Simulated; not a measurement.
At83+, 2 electrons, occupied as [He]. Calculated with a radial shooting solver on a logarithmic mesh with Libxc functionals: scalar-relativistic Kohn-Sham, r2SCAN, spin-polarised, spherical densities, finite nucleus; meta-GGA in the generalised Kohn-Sham scheme; Fermi nuclear charge, rms radius 5.5391 fm.

Normalised radial functions P(r) = r R(r), r in bohr:

```
   r/bohr * 1s (the largest magnitude, 7.14, reaches the edge; | marks zero)
0.0006843 |              *
0.0007413 |               *
0.0007966 |               *
0.0008561 |                *
  0.00092 |                 *
0.0009966 |                  *
 0.001071 |                   *
 0.001151 |                    *
 0.001237 |                     *
 0.001329 |                      *
  0.00144 |                        *
 0.001547 |                         *
 0.001663 |                          *
 0.001787 |                           *
 0.001936 |                             *
 0.002081 |                              *
 0.002236 |                                *
 0.002403 |                                 *
 0.002582 |                                   *
 0.002797 |                                    *
 0.003006 |                                      *
  0.00323 |                                       *
 0.003472 |                                         *
 0.003761 |                                          *
 0.004042 |                                            *
 0.004343 |                                             *
 0.004668 |                                              *
 0.005016 |                                                *
 0.005434 |                                                 *
 0.005839 |                                                  *
 0.006275 |                                                   *
 0.006744 |                                                    *
 0.007306 |                                                     *
 0.007851 |                                                     *
 0.008437 |                                                      *
 0.009067 |                                                      *
 0.009744 |                                                      *
  0.01056 |                                                      *
  0.01134 |                                                     *
  0.01219 |                                                    *
   0.0131 |                                                   *
  0.01419 |                                                  *
  0.01525 |                                                *
  0.01639 |                                              *
  0.01761 |                                            *
  0.01893 |                                          *
   0.0205 |                                       *
  0.02204 |                                    *
  0.02368 |                                 *
  0.02545 |                              *
  0.02757 |                           *
  0.02963 |                        *
  0.03184 |                     *
  0.03421 |                  *
  0.03677 |               *
  0.03983 |            *
   0.0428 |          *
    0.046 |        *
  0.04943 |      *
  0.05355 |    *
  0.05755 |   *
  0.06185 |  *
```

1s: eigenvalue -107835 eV, 0 radial nodes, <r> = 0.0152 bohr, 90 % of the charge inside 0.0279 bohr.

Cost: the calculation behind this took 0.03 s (wall time) on one thread (processor not recorded).
